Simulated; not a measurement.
Coulomb parameter of the 6d shell of the rutherfordium ion Rf+ in the model configuration [Rn] 5f14 6d2 7s1, as a second difference U = [E(n + 0.5) + E(n - 0.5) - 2 E(n)] / (0.5)^2 with all orbitals relaxed. "Bare": the charge of the atom changes with n. "Screened": the 7s shell takes up the change at fixed total charge, which measures U(6d,6d) + U(7s,7s) - 2 U(6d,7s). Method: scalar-relativistic Kohn-Sham, SCAN, spin-unpolarised, spherical densities, finite nucleus; meta-GGA in the generalised Kohn-Sham scheme; Fermi nuclear charge, rms radius 5.95 fm (estimated from 0.836 A^(1/3) + 0.57 fm); computed with a radial shooting solver on a logarithmic mesh with Libxc functionals.

case,configuration,E - E(n) (eV)
start,[Rn] 5f14 6d2 7s1,0.000
bare +0.5,[Rn] 5f14 6d2.5 7s1,-3.416
bare -0.5,[Rn] 5f14 6d1.5 7s1,5.383
screened +0.5,[Rn] 5f14 6d2.5 7s0.5,1.592
screened -0.5,[Rn] 5f14 6d1.5 7s1.5,-1.597

U(bare) = 7.868 eV, U(screened by 7s) = -0.017 eV, against the Slater integral F0(6d,6d) = 10.030 eV with frozen orbitals.

Cost: 5 timed runs behind this took 0.24 to 0.27 s of wall time each (median 0.26 s), on one thread (processor not recorded).
